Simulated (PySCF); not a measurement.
Compound: C7H10OSSi.
Atom-mapped SMILES: `[CH:1]#[C:2][CH2:3][C@@H:4]1[CH2:5][SiH2:6][CH:7]=[CH:8][S@:9]1=[O:10]`

NICS = −σ at a ghost point: NICS(0) at the centroid of the ring atoms, NICS(1) 1 Å to either side along the normal of their mean plane, zz for the tensor component along that normal. Level: GIAO PBE0/pcSseg-1 (PySCF, non-relativistic, gas phase) on the GFN2-xTB geometry, one conformer.

Ring bond lengths (Å), with Mayer bond orders in brackets: C4–C5 1.513 (0.99), C5–Si6 1.911 (0.88), Si6–C7 1.881 (0.88), C7–C8 1.323 (1.86), C8–S9 1.804 (0.91), S9–C4 1.875 (0.83).

Task: What do the NICS probes read (ppm)?

Result: 
```csv
ring,type,NICS(0),"NICS(1), two faces","NICS(1)zz, two faces",rms pucker (Å),"centre to ring atoms, mean (Å)"
C4–C5–Si6–C7–C8–S9,"6-membered ring with S and Si; formal bonds 1 double, 5 single",-4.2,-4.7 / -3.8,-0.1 / 0.9,0.37,1.63
```

Task: What can be read from them?

Result: 
- C4–C5–Si6–C7–C8–S9: mean NICS(1)zz 0.4 ppm, near zero. C4, C5, Si6 have four or more neighbours, so the value isn't read as a sign of a π ring current.

Task: What is the mean of the two in-plane components of NICS at the first NICS(1) probe listed for ring C4–C5–Si6–C7–C8–S9, 1 Å off the ring?

Result: The isotropic value is a third of the trace: (3 × -4.7 − (-0.1))/2 = -7.0 ppm.

Task: What are the shieldings of the ring atoms and their hydrogens in the same run (means over atoms taken as equivalent)?

Result: 
```
   atoms                  environment  σ isotropic (ppm)  principal values of the symmetric part, first atom (ppm)
      C4   sp3 carbon bound to sulfur              114.5                                        77.7, 111.3, 154.5
      C5  sp3 carbon bound to silicon              179.8                                       167.2, 179.4, 192.9
     Si6                 SiH2 silicon              409.7                                       380.0, 409.6, 439.4
      C7             alkene CH carbon               55.1                                        -54.4, 38.1, 181.8
      C8             alkene CH carbon                4.8                                         -92.6, 18.7, 88.4
      S9              sulfinyl sulfur              156.7                                         -1.5, 63.9, 407.6
 H on C4             methine hydrogen              29.19                                          26.0, 30.4, 31.1
 H on C5           methylene hydrogen              29.85                                          23.7, 29.5, 36.4
 H on C5           methylene hydrogen              31.29                                          26.2, 29.9, 37.8
H on Si6                Si–H hydrogen              27.34                                          23.4, 25.4, 33.2
H on Si6                Si–H hydrogen              27.38                                          24.1, 24.9, 33.2
 H on C7             vinylic hydrogen              25.10                                          23.9, 25.3, 26.0
 H on C8             vinylic hydrogen              23.75                                          21.5, 24.4, 25.4
```

Run time: the PBE0/pcSseg-1 NMR shielding run behind this (20 atoms in its input) needed 66 s (wall time) on one thread of Arm Neoverse V1, with a peak memory of 1.1 GiB. The machine was shared, so the time is rough.
